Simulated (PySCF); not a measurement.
# Cost of excited-state runs on `[H]/[C]=[CH]/[Ge@@H]([CH2][SiH3])[C](F)(F)F`, C4H8F3GeSi, doublet

Geometry (Å), atoms numbered from 1 in this order:
```xyz
17

C     0.1549    2.4751    0.0674
C     0.9404    1.6217    0.6235
Ge    0.5302   -0.3182    0.6481
C    -0.9594   -0.8719   -0.5154
Si   -2.5997   -0.0088   -0.0753
C     2.2378   -1.1831   -0.0263
F     3.3343   -0.6779    0.5760
F     2.4236   -1.0130   -1.3497
F     2.2663   -2.5115    0.1917
H     0.0657    3.5159   -0.1406
H     1.9020    1.8542    1.0909
H     0.4582   -0.8649    2.0649
H    -1.0721   -1.9539   -0.4553
H    -0.6811   -0.6306   -1.5413
H    -2.3871    1.4382   -0.0667
H    -3.5828   -0.3884   -1.0932
H    -3.0384   -0.4709    1.2435
```

PySCF with density fitting, on 1 thread of an Intel Xeon, shared host. Command: `OMP_NUM_THREADS=1 python excited_run.py task.json out`

**Question.** How long does this run take, and how much memory?
- open-shell absorption, B3LYP/def2-SVP; 10 states; full response

**Answer.** 
```
                  run           level  basis functions  wall time  peak memory (GiB)
open-shell absorption  B3LYP/def2-SVP              188    5.3 min               0.77
```
Times from a shared host are rough.
